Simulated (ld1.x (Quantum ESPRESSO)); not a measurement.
**Configuration tests for V (ultrasoft)**

ld1.x (Quantum ESPRESSO) 7.5 input, shortened:

```
&input
   title='V', zed=23., rel=1, dft='WC', iswitch=3,
   config='[Ar] 3d3 4s1.5 4p0.5 4f-2'
 /
 &inputp
   pseudotype=3, tm=.true., lloc=-1, rcloc=2.60,
   nlcc=.false.,
   which_augfun='PSQ', rmatch_augfun_nc=.true.
 /
8
4S  1  0   1.50   0.00  2.70  3.15  0.0
4S  1  0   0.00   4.70  2.70  3.15  0.0
3P  2  1   6.00   0.00  1.60  2.00  0.0
4P  3  1   0.50   0.00  1.60  2.00  0.0
3D  3  2   3.00   0.00  1.55  2.10  0.0
3D  3  2   0.00   0.15  1.55  2.10  0.0
4F  4  3  -2.00   0.45  2.30  3.20  0.0
4F  4  3  -2.00   1.35  2.30  3.20  0.0
 &test
   configts(1)='3p6 3d3 4s1.5 4p0.5'
 /
```

Energies are relative to the spin-unpolarised reference configuration 3p6 3d3 4s1.5 4p0.5; without spin polarisation the order of configurations can differ from experiment. Not all tests gave a result: test run stopped at test 5 of 7 (negative rho), 1 before it not solved. Left out of the table: 3p6 3d3 4s0 4p0 (pseudo-atom not self-consistent, printed error -924 eV).

```json
{"valence configuration": "3p6 3d3 4s2 4p0", "charge": "0", "ΔE all-electron (eV)": "-1.677", "error AE − PS (meV)": "-1.8"}
{"valence configuration": "3p6 3d3 4s1 4p0", "charge": "+1", "ΔE all-electron (eV)": "6.082", "error AE − PS (meV)": "-2.2"}
{"valence configuration": "3p6 3d3 4s0 4p1", "charge": "+1", "ΔE all-electron (eV)": "10.212", "error AE − PS (meV)": "-14"}
```

Levels in the configuration 3p6 3d3 4s1 4p0:

| level | all-electron (eV) | pseudo (eV) |
| --- | --- | --- |
| 3p | -51.602 | -51.619 |
| 3d | -12.674 | -12.702 |
| 4s | -10.894 | -10.902 |

The run behind this took 2.3 s on one thread (processor not recorded).
